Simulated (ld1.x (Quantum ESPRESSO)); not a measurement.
# Pseudopotential generation for Ca (Z = 20): RRKJ, PBE, fully relativistic.

The input file (ld1.x (Quantum ESPRESSO) 7.5):

```
&input
   title='Ca', zed=20., rel=2, dft='PBE', iswitch=3,
   config='[Ar] 3d0 4s1 4p1', rel_dist='average',
   nld=5, rlderiv=2.90, eminld=-4.0, emaxld=5.0, deld=0.02
 /
 &inputp
   pseudotype=2, tm=.false., lloc=-1, rcloc=2.05,
   nlcc=.true., new_core_ps=.true., rcore=1.50,
   file_pseudopw='Ca.UPF', file_wfcaegen='ae.wfc', file_wfcncgen='nc.wfc', file_beta='beta', file_chi='chi'
 /
3
4S  1  0   1.00   0.00  2.40  2.40  0.0
3P  2  1   6.00   0.00  1.45  1.45  0.0
3D  3  2   0.00   0.00  2.65  2.65  0.0
 &test
   configts(1)='3p6 3d0 4s1 4p1'
 /
```

Command:

```bash
ld1.x < Ca.in > Ca.out
```

Output (shortened: banner, matrices, multipoles, cross overlaps and the repeated all-electron block are left out):

```
[... start of the log left out ...]
     --------------------- Generating NC pseudopotential ---------------------

      Generating local potential from pseudized AE potential:
      Matching radius rcloc =   2.0500

      Local pseudo, rcloc= 2.074 Estimated cut-off energy=     5.68 Ry

      Computing core charge for nlcc:

       r > 1.52 : true rho core
      Core charge pseudized with two Bessel functions
      Integrated core pseudo-charge :   3.75

     Fully relativistic calculation: |psi|^2

     Wfc 4S LC norm =  0.99998246 SC norm =  0.00001565 missing  0.00000189

     Wfc 3P LC norm =  0.99986170 SC norm =  0.00013825 missing  0.00000004

     Wfc 3P LC norm =  0.99986306 SC norm =  0.00013680 missing  0.00000014

     Wfc 3D LC norm =  0.99994195 SC norm =  0.00005800 missing  0.00000005

     Wfc 3D LC norm =  0.99994222 SC norm =  0.00005517 missing  0.00000261
     Message from routine compute phi:
     negative determinant

      ld=   0.558559 f2ae  0.392331 faenor  0.117623
           0        1170        1169   99.909794755205951

 %%%%%%%%%%%%%%%%%%%%%%%%%%%%%%%%%%%%%%%%%%%%%%%%%%%%%%%%%%%%%%%%%%%%%%%%%%%%%%
     Error in routine compute_chi (1):
     n is too large
 %%%%%%%%%%%%%%%%%%%%%%%%%%%%%%%%%%%%%%%%%%%%%%%%%%%%%%%%%%%%%%%%%%%%%%%%%%%%%%

     stopping ...
```

The run stopped because the Bessel-function wave could not be built (negative determinant in compute_phi), and the routine for χ then failed on it.

The run took about 0.11 s on one core of a shared server CPU.
